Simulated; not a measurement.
Q: These are the eigenvalues of the occupied orbitals of an atom or ion with whole-number occupations (hartree). All-electron calculation, Dirac Kohn-Sham, BLYP, spin-unpolarised, spherical densities, point nucleus. Program: a radial shooting solver on a logarithmic mesh with Libxc functionals.

1s1/2: -5374.698
2s1/2: -1041.171
2p1/2: -1006.165
2p3/2: -779.3637
3s1/2: -270.2240
3p1/2: -254.4562
3p3/2: -200.9190
3d3/2: -177.1914
3d5/2: -167.0116
4s1/2: -72.32841
4p1/2: -65.06326
4p3/2: -50.46390
4d3/2: -39.30989
4d5/2: -36.74017
4f5/2: -22.03898
4f7/2: -21.32090
5s1/2: -16.62951
5p1/2: -13.62688
5p3/2: -9.80942
5d3/2: -5.49712
5d5/2: -4.93646
6s1/2: -2.25596
6p1/2: -1.36817
6p3/2: -0.79781
5f5/2: -0.22554
7s1/2: -0.14828
5f7/2: -0.14712

Which element is it, and in what charge state? The configuration may be excited. Open shells, if any, fill j = l - 1/2 first.

A: Z = 101, mendelevium, charge 0: Md in [Rn] 5f13 7s2. The list shows which subshells hold electrons but not how many an open one holds; the 1s level, -5374.7 hartree, gives Z - s = 103.7 by -(Z - s)^2/2, which with screening and relativity narrows Z to a few neighbours, and the depths of the outer levels then fix element, charge and occupations together.

Timing: the calculation behind this took 0.31 s of wall time on one thread (processor not recorded).
